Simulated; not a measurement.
The tantalum ion Ta+, configuration [Xe] 4f14 5d3 6s1.

All-electron calculation, Dirac Kohn-Sham, BLYP, spin-unpolarised, spherical densities, finite nucleus; open shells fill j = l - 1/2 first; Fermi nuclear charge, rms radius 5.3507 fm. Program: a radial shooting solver on a logarithmic mesh with Libxc functionals.

Energy parts (eV):
part                       energy
total                  -425158.25
kinetic                 477085.00
electron-nucleus      -1059704.63
Hartree                 166117.02
exchange-correlation     -8655.64

Orbitals (lengths in bohr, moments of r in powers of bohr; <r^-3> diverges for s and p1/2; r(max) is where P^2 peaks):
orbital,occ.,eigenvalue (eV),<r^-3>,r(max)
1s1/2,2,-67267.79,-,0.01168
2s1/2,2,-11555.86,-,0.06705
2p1/2,2,-11046.92,-,0.04992
2p3/2,4,-9776.377,15580,0.05665
3s1/2,2,-2652.008,-,0.1889
3p1/2,2,-2425.238,-,0.1770
3p3/2,4,-2151.739,3503,0.1908
3d3/2,4,-1767.833,604.3,0.1496
3d5/2,6,-1708.253,516.4,0.1535
4s1/2,2,-545.7046,-,0.4293
4p1/2,2,-452.1413,-,0.4294
4p3/2,4,-389.1199,807.3,0.4587
4d3/2,4,-235.1658,121.4,0.4563
4d5/2,6,-223.5892,101.6,0.4656
4f5/2,6,-32.3326,17.77,0.4385
4f7/2,8,-30.3506,16.91,0.4436
5s1/2,2,-79.4863,-,0.9892
5p1/2,2,-52.4051,-,1.066
5p3/2,4,-43.6634,109.5,1.152
5d3/2,3,-10.5706,6.831,1.552
5d5/2,0,-9.9464,5.469,1.605
6s1/2,1,-11.5067,-,2.674
6p1/2,0,-7.0657,-,3.300
6p3/2,0,-6.3655,8.927,3.589

The highest occupied level is 5d3/2 at -10.571 eV. The density falls to 0.001 e/bohr^3 at r = 4.38 bohr. Summed over all electrons, <r^2> = 54.01 bohr^2, which gives a Langevin (diamagnetic) susceptibility term of -42.8 x 10^-6 cm^3/mol.

Run time: the run behind this took 0.19 s of wall time on one thread (processor not recorded).
